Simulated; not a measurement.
A set of 12 reactions (group exchange), with CCSD(T)/CBS values in kJ/mol:

```
                                                                   reaction      ΔE
                 `OP[SiH3]` + `[AlH2][NH]CS` → `O[P]([AlH2])[SiH3]` + `NCS`    62.8
                             `CBSCN` + `[CH3][ZnH]` → `C[BH][ZnH]` + `CSCN`   167.3
                     `CC[Si](F)(F)F` + `CCC#N` → `CCC(C)C#N` + `F[SiH](F)F`    37.9
`C=N[SiH](N)[SiH3]` + `N=C([SiH3])S` → `N[SiH]([SiH3])[SiH3]` + `C=NC(=N)S`    59.4
                                       `BNC=C=C` + CH₃OH → `C=C=CCO` + `BN`   -33.4
    `C[SiH2][Al]([F])[Cl]` + `FC(F)F` → `C[SiH2]C(F)F` + `[F][Al]([F])[Cl]`  -162.6
                  `[GeH3][C]#[C][GeH3]` + SiH₄ → `[SiH3]C#[C][GeH3]` + GeH₄   -17.8
                    `O=C[SiH](O)Cl` + `CC(C)S` → `O[SiH](S)Cl` + `CC(C)C=O`  -119.0
                        `[CH3][GaH][O]CF` + BH₃ → `[BH2][GaH][CH3]` + `OCF`    88.5
    `[SiH3]OC([SiH3])S` + `OC(F)(F)Cl` → `FC(F)([SiH3])Cl` + `OC(S)O[SiH3]`    33.3
            `ClB[CH2][SnH3]` + `FCO[SiH3]` → `FCO[SiH2]BCl` + `[CH3][SnH3]`    57.7
                          `FC1N=C1[TeH]` + GeH₄ → `[GeH3][TeH]` + `FC1C=N1`   -72.8
```

Calculated with an electronic-structure code (gas phase, PBE0-D4/def2-TZVP geometries, no zero-point term in ΔE). CCSD(T)/CBS adds triple-zeta CCSD(T) − MP2 to the extrapolated MP2 energy (def2 sets, frozen cores). This one scheme is used for every species. Functionals use def2-TZVPP. B3LYP here is the variant with VWN-RPA as its local correlation; programs differ in this. Elements past krypton have def2 core potentials. For Ga, Ge, Sn, Te outer-core shells are correlated without core-valence functions, which leaves a few kJ/mol of doubt a bond. Scalar relativity is left out up to krypton. Each species was taken in one conformer, which may not be the lowest.

Give the mean, mean absolute and largest difference (level minus CCSD(T)/CBS, kJ/mol) for: PBE-D4, r2SCAN-D4, PBE0-D4, ωB97M-V, B2PLYP, PBE, PBE0, B3LYP, MP2/def2-TZVPP, SCS-MP2/def2-TZVPP, CCSD/def2-TZVPP, CCSD(T)/def2-TZVPP, HF/def2-QZVPP, MP2/def2-QZVPP. (Estimate.)

Computed: 
```
             level  mean  mean absolute  largest
            PBE-D4  -0.4            9.9     30.1
         r2SCAN-D4   1.0            5.8     14.4
           PBE0-D4  -0.7            8.3     29.1
           ωB97M-V   0.9            2.5      6.7
            B2PLYP   2.2            2.7      6.9
               PBE  -0.8           10.3     30.7
              PBE0  -1.1            8.7     29.4
             B3LYP   1.0            4.7     10.2
    MP2/def2-TZVPP   3.7            5.8     11.6
SCS-MP2/def2-TZVPP   3.6            4.6     13.2
   CCSD/def2-TZVPP   1.6            2.6      8.3
CCSD(T)/def2-TZVPP   2.4            3.1     10.2
     HF/def2-QZVPP   1.2            7.4    -15.1
    MP2/def2-QZVPP   2.3            5.5      9.8
```

The largest T1 diagnostic in the set is 0.015, for `C=NC(=N)S` (customary mark 0.02).

CCSD(T)/CBS is a level of theory with its own doubt, and the functionals carry their triple-zeta basis error, so these figures describe this set and don't rank the functionals.

Wall-clock times of runs on species here (4 to 15 atoms): PBE-D4/def2-TZVPP single point (47 runs), 0.6 to 21 s each on 2 to 4 threads, plus one NVIDIA H100 GPU for one of the runs; r2SCAN-D4/def2-TZVPP single point (47 runs), 0.9 to 20 s each on 2 to 4 threads, plus one NVIDIA H100 GPU for one of the runs; wB97M-V/def2-TZVPP single point (47 runs), 1.5 to 22 s each on 2 to 4 threads, plus one NVIDIA H100 GPU for one of the runs; MP2/def2-QZVPP single point (37 runs), 4.3 to 38 s each on 2 to 4 threads, plus one NVIDIA H100 GPU for one of the runs; CCSD(T)/def2-QZVPP single point (8 runs), 4.6 to 87 s each on 2 to 4 threads, plus one NVIDIA H100 GPU for one of the runs; PBE0-D4/def2-TZVP vibrational analysis (38 runs), 3.5 s to 4.7 min each on 2 to 4 threads, plus one NVIDIA H100 GPU for one of the runs. They ran on various AMD EPYC, Arm Neoverse and Intel Xeon processors (where recorded). Some hosts and some GPUs were shared, so the times are rough. The program was a development build.
